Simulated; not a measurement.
Reactions of `N#CBCl`.

Calculated with an electronic-structure code (gas phase, PBE0-D4/def2-TZVP geometries, no zero-point term in ΔE). CCSD(T)/CBS adds triple-zeta CCSD(T) − MP2 to the extrapolated MP2 energy (def2 sets, frozen cores). This one scheme is used for every species. DFT in def2-TZVPP. For Ga outer-core shells are correlated without core-valence functions, which leaves a few kJ/mol of doubt a bond. Scalar relativity is left out up to krypton. One conformer a species, not always the lowest. Close contacts that the SMILES don't draw, and that count in the energies: Cl···Al 2.55 Å in `[CH3][Al]([CH3])[O]BCl`.

```
                                                            reaction  B2PLYP (kcal/mol)  CCSD(T)/CBS(def2) (kcal/mol)
                                       `N#CBCl` + H₂ → `BCl` + `C#N`                5.5                           5.1
                                 `N#CBCl` + CH₃NH₂ → `CNBCl` + `C#N`              -25.4                         -26.2
                                      `N#CBCl` + H–F → `N#CBF` + HCl              -12.3                         -10.7
`N#CBCl` + `[CH3][Al]([CH3])[OH]` → `[CH3][Al]([CH3])[O]BCl` + `C#N`              -27.6                         -30.1
            `N#CBCl` + `[SiH3][GaH2]` → `Cl[BH][GaH2]` + `N#C[SiH3]`                8.7                           7.3
                                     `N#CBCl` + NH₃ → `NBCl` + `C#N`              -22.9                         -23.0
         `N#CBCl` + `C=C[Si](F)(F)Cl` → `C=CBCl` + `N#C[Si](F)(F)Cl`                0.2                           0.1
         `N#CBCl` + `C[Si](C)(C)F` → `N#CBF` + chlorotrimethylsilane               -2.0                          -2.5
                             `N#CBCl` + `BCN=C` → `BCBCl` + `C=NC#N`               -0.2                           0.4
                             `N#CBCl` + `N=C=O` → `O=C=NBCl` + `C#N`              -16.1                         -16.1
```

Largest T1 diagnostic: 0.018, for `N=C=O`.

Wall times of runs on species here (2 to 14 atoms): PBE0-D4/def2-TZVPP single point (26 runs), 0.05 to 6.5 s each on 2 to 4 threads, plus one NVIDIA H100 GPU for one of the runs; PBE0-D4/def2-TZVP vibrational analysis (25 runs), 0.15 s to 4.7 min each on 2 to 4 threads. They ran on various AMD EPYC and Arm Neoverse processors (where recorded). Some hosts and some GPUs were shared with other jobs. The program was a development build.
